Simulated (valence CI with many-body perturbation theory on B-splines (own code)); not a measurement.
# Cf XXXIV: input, log and results

Computed by configuration interaction combined with many-body perturbation theory (CI+MBPT): five valence electrons over a frozen Dirac-Fock core [Kr] 4d10 4f14, a basis of 11 s, 11 p, 10 d, 8 f, 5 g, 2 h functions for each j, with the one-electron correlation potential Σ1 (screened to all orders), the two-electron term Σ2, the three-electron term Σ3, Breit, model QED; selected single and double excitations, second order for the rest, scaled by the run's own slope (own B-spline code, finite nucleus).

Command, and the settings that its task file holds:

```sh
python run_cv.py task.json out
```

```
atom Cf  Z=98  mass_number=251  rms_radius_fm=5.8435
core [Kr] 4d10 4f14
valence 5s2 5p3
avg = 1
basis = M
breit = 1
cap = 32000
capref = 2000
cscale = 1
de = 0.0
dress = 0
eps = 2e-08
extrap = 1
h = 0.27
hh = 1
l2 = 3
lcore = 6
maxit = 60
n2 = 5
natural = 1
nlev = 150
nno = [5, 5, 5, 4, 2, 1]
nroot = 36
nsp = [6, 6, 5, 4, 3, 1]
pt2 = 1
qed = 1
rpa = 1
s1 = 1
s2 = 1
s3 = 1
screen = 1
tol = 2e-05
whole = 1
```

Question: Roughly how long does this run take on one core of Arm Neoverse V2, and how much memory?

Answer: 2 min on 1 thread of Arm Neoverse V2 (shared host), peak memory 1.2 GiB.

Log. The first blocks belong to the next ion, which gives the ionisation energy. Fields: 2J, parity (1 odd), roots, reference size, generating configurations, candidates as configurations/state functions, variational space P, stored matrix elements, Davidson steps; e2 is the range of second-order energies in hartree. The first line gives the box (bohr), its intervals, the orbitals and the steps of their self-consistent field. Window is the range of levels sought, series limit the energy at which the first omitted orbital would enter, core excitation an estimate of the first excitation out of the core, left out the lowest levels not solved, and shifts from estimates the range by which levels moved from their first estimate, all in cm⁻¹.

```
rmax 8.2 intervals 60 orbitals 83 references ['5s2 5p3', '5s 5p4', '5s2 5p2 5d', '5p5', '5s 5p3 5d'] scf 4 t 1.1
2J=0 par=0 roots 2 ref 16 generators 5 cand 12761/20291 P 2310/3200 nnz 1.4e+06 it 5
2J=0 par=0 roots 2 ref 16 generators 9 cand 17206/30099 P 3474/5013 nnz 2.9e+06 it 5
   second order: generators 20 cand 31597/59970 e2 -0.00004 -0.00002
reference levels 1402, estimated 38, window 1782008 1/cm; series limit 6386400, core excitation 2227511
2J=3 par=1 roots 4 ref 154 generators 11 cand 39899/353015 P 1678/6397 nnz 4.3e+06 it 4
2J=3 par=1 roots 4 ref 154 generators 22 cand 68151/854198 P 6369/31999 nnz 8.1e+07 it 6
   second order: generators 41 cand 81414/1117982 e2 -0.00126 -0.00023
2J=5 par=1 roots 2 ref 171 generators 6 cand 34394/306919 P 1532/6400 nnz 3.9e+06 it 4
2J=5 par=1 roots 2 ref 171 generators 20 cand 78080/1208843 P 5606/31994 nnz 8.4e+07 it 5
   second order: generators 32 cand 95233/1611559 e2 -0.00076 -0.00038
2J=1 par=1 roots 2 ref 90 generators 6 cand 30961/164541 P 1867/6391 nnz 4.2e+06 it 4
2J=1 par=1 roots 2 ref 90 generators 14 cand 53750/359259 P 7543/31354 nnz 7.7e+07 it 6
   second order: generators 27 cand 71785/567470 e2 -0.00025 -0.00011
2J=3 par=0 roots 4 ref 138 generators 7 cand 33678/321670 P 1557/6390 nnz 4.2e+06 it 5
2J=3 par=0 roots 4 ref 138 generators 23 cand 68155/781785 P 5941/31998 nnz 8.5e+07 it 6
   second order: generators 38 cand 96426/1421444 e2 -0.00098 -0.00040
2J=5 par=0 roots 4 ref 147 generators 7 cand 33017/397378 P 1407/6393 nnz 4.3e+06 it 5
2J=5 par=0 roots 4 ref 147 generators 22 cand 72331/1045084 P 5478/32000 nnz 7.8e+07 it 11
   second order: generators 38 cand 103863/2059614 e2 -0.00162 -0.00088
2J=1 par=0 roots 3 ref 85 generators 8 cand 37087/212935 P 1940/6400 nnz 4.1e+06 it 5
2J=1 par=0 roots 3 ref 85 generators 19 cand 55410/366989 P 7871/31999 nnz 8.1e+07 it 6
   second order: generators 32 cand 94619/834858 e2 -0.00021 -0.00015
2J=7 par=0 roots 2 ref 115 generators 3 cand 21875/343408 P 1248/6399 nnz 5e+06 it 4
2J=7 par=0 roots 2 ref 115 generators 16 cand 74469/1129522 P 4386/31987 nnz 9e+07 it 5
   second order: generators 32 cand 98286/1928746 e2 -0.00137 -0.00119
left out: unestimated 2591659, estimated 1997893, shifts from estimates -33 to 14
operators 8.9
```

The Davidson iterations converged.

The last digits are not significant, and no measured levels were compared; by estimate large intervals hold to a few tenths of a per cent, small ones and those within an open d or f shell to about a per cent. Among the levels kept, up to 260 cm⁻¹ of a level comes from second order outside the variational space, and about a tenth of that is noise between levels of different J, which matters for small intervals. The list stops below the first excitations out of the core.

| Property | Result |
| --- | --- |
| Valence energy | -241.0788 hartree |
| Ionisation energy | 1115.7 eV (NIST: 1120 ± 60 eV (theoretical)) |
| Reference configurations for the orbitals | 5s2 5p3, 5s 5p4, 5s2 5p2 5d, 5p5, 5s 5p3 5d |
| Radial orbitals | 83 |
| Box radius | 8.232 bohr |
| Largest variational space | 32000 |
| Lowest levels | (5s^2 5p1/2^2 5p3/2) J=3/2 0, (5s^2 5p1/2 5p3/2^2) J=3/2 823850, (5s^2 5p1/2 5p3/2^2) J=5/2 853410, (5s^2 5p1/2 5p3/2^2) J=1/2 891840, (5s^2 5p1/2^2 5d3/2) J=3/2 994080, (5s^2 5p1/2^2 5d5/2) J=5/2 1182600, (5s 5p1/2^2 5p3/2^2) J=5/2 1470100, (5s 5p1/2^2 5p3/2^2) J=1/2 1551300, (5s 5p1/2^2 5p3/2^2) J=3/2 1559000, (5s^2 5p3/2^3) J=3/2 1721500 cm⁻¹ |

Levels are named by their leading jj configuration (3d3/2^4 stands for four electrons in 3d with j = 3/2), which in mixed levels can hold well under half, so a name can repeat and another be missing.
